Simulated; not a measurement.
Saddle point of C$_{2}$H$_{9}$BO, singlet (CH₅B ([BH2][CH3]) + CH₄O ([CH3][OH]) → CH₅BO ([BH2][O][CH3]) + CH₄; bonds formed: C2–H5; dative contacts that become bonds: B1–O6; bonds broken: B1–C2, H5–O6), PBE0-D4/def2-TZVP structure:

```json
{"atom": "B1", "x (Å)": "-0.3903", "y (Å)": "-0.6862", "z (Å)": "0.5854"}
{"atom": "C2", "x (Å)": "-0.6913", "y (Å)": "0.9925", "z (Å)": "1.1029"}
{"atom": "H3", "x (Å)": "-1.3616", "y (Å)": "-1.3258", "z (Å)": "0.8713"}
{"atom": "H4", "x (Å)": "0.6723", "y (Å)": "-1.0148", "z (Å)": "1.0377"}
{"atom": "H5", "x (Å)": "-0.5226", "y (Å)": "0.5027", "z (Å)": "-0.1738"}
{"atom": "O6", "x (Å)": "-0.3246", "y (Å)": "-0.4464", "z (Å)": "-0.9564"}
{"atom": "C7", "x (Å)": "0.9702", "y (Å)": "-0.4587", "z (Å)": "-1.5230"}
{"atom": "H8", "x (Å)": "-0.7345", "y (Å)": "0.6375", "z (Å)": "2.1347"}
{"atom": "H9", "x (Å)": "-1.6557", "y (Å)": "1.4619", "z (Å)": "0.8944"}
{"atom": "H10", "x (Å)": "0.1092", "y (Å)": "1.7353", "z (Å)": "1.0592"}
{"atom": "H11", "x (Å)": "1.6474", "y (Å)": "0.2251", "z (Å)": "-0.9985"}
{"atom": "H12", "x (Å)": "0.8933", "y (Å)": "-0.1563", "z (Å)": "-2.5687"}
{"atom": "H13", "x (Å)": "1.3882", "y (Å)": "-1.4668", "z (Å)": "-1.4651"}
```

Energies are electronic, without zero-point energy. Barriers and step energies count from the start structure reached by relaxing down the imaginary mode; all methods use the PBE0-D4 structures, on which another method's saddle can fall below an end. Computed with an electronic-structure code (basis: def2-TZVPP, with def2-QZVPP for the basis limit); correlated methods freeze the cores. B3LYP uses VWN-RPA correlation. Extrapolation: Hartree–Fock as exp(−7.88 √X), correlation as X^−2.97.

```json
{"method": "SPW92", "barrier (kJ/mol)": "81.6", "step energy (kJ/mol)": "-56.9"}
{"method": "PBE-D4", "barrier (kJ/mol)": "95.1", "step energy (kJ/mol)": "-88.1"}
{"method": "BLYP-D4", "barrier (kJ/mol)": "109.7", "step energy (kJ/mol)": "-108.9"}
{"method": "r2SCAN-D4", "barrier (kJ/mol)": "106.5", "step energy (kJ/mol)": "-91.0"}
{"method": "B97M-V", "barrier (kJ/mol)": "?", "step energy (kJ/mol)": "-96.6"}
{"method": "PBE0-D4", "barrier (kJ/mol)": "110.2", "step energy (kJ/mol)": "-85.4"}
{"method": "B3LYP-D4", "barrier (kJ/mol)": "120.5", "step energy (kJ/mol)": "-105.0"}
{"method": "r2SCAN0-D4", "barrier (kJ/mol)": "116.9", "step energy (kJ/mol)": "-88.3"}
{"method": "BHLYP-D4", "barrier (kJ/mol)": "?", "step energy (kJ/mol)": "-104.3"}
{"method": "CAM-B3LYP-D4", "barrier (kJ/mol)": "124.0", "step energy (kJ/mol)": "-99.7"}
{"method": "wB97X-V", "barrier (kJ/mol)": "122.1", "step energy (kJ/mol)": "-93.1"}
{"method": "wB97M-V", "barrier (kJ/mol)": "122.0", "step energy (kJ/mol)": "-91.6"}
{"method": "B2PLYP", "barrier (kJ/mol)": "122.8", "step energy (kJ/mol)": "-103.4"}
{"method": "PBE-QIDH", "barrier (kJ/mol)": "119.9", "step energy (kJ/mol)": "-85.2"}
{"method": "RPA on PBE", "barrier (kJ/mol)": "125.7", "step energy (kJ/mol)": "-97.0"}
{"method": "HF", "barrier (kJ/mol)": "174.3", "step energy (kJ/mol)": "-130.0"}
{"method": "MP2", "barrier (kJ/mol)": "?", "step energy (kJ/mol)": "-90.4"}
{"method": "CCSD", "barrier (kJ/mol)": "135.6", "step energy (kJ/mol)": "-96.1"}
{"method": "CCSD(T)", "barrier (kJ/mol)": "126.8", "step energy (kJ/mol)": "-92.8"}
```

Problem. Fill in the withheld barriers. (To be estimated.)

Solution. By the calculation: BHLYP-D4 139.1; B97M-V 123.1; MP2 117.9 kJ/mol. Each is the energy of the saddle less that of the start structure, by the same method.

For comparison, the barrier by CCSD(T) at an estimated basis limit (MP2 extrapolated from triple and quadruple zeta, plus CCSD(T) − MP2 in triple zeta) is 125.4 kJ/mol.

The T1 diagnostic stays at or below 0.013.

The step is the kind of ligand exchange by which a precursor binds to a hydroxyl group, or is hydrolysed, in atomic layer deposition of oxides.

Labels in which every atom is bracketed show which atoms are joined, not bond orders.

For scale, one of the runs: CCSD(T)/def2-TZVPP, 250 basis functions, launched by `dft run in.yaml --threads 4 --pin off --events-out ev --progress --plain --max-ram 9574MiB`. Time: 39 s of wall clock on 4 CPU threads of an Intel Xeon 6975P-C; the host was shared. Peak host memory: 6.2 GiB.
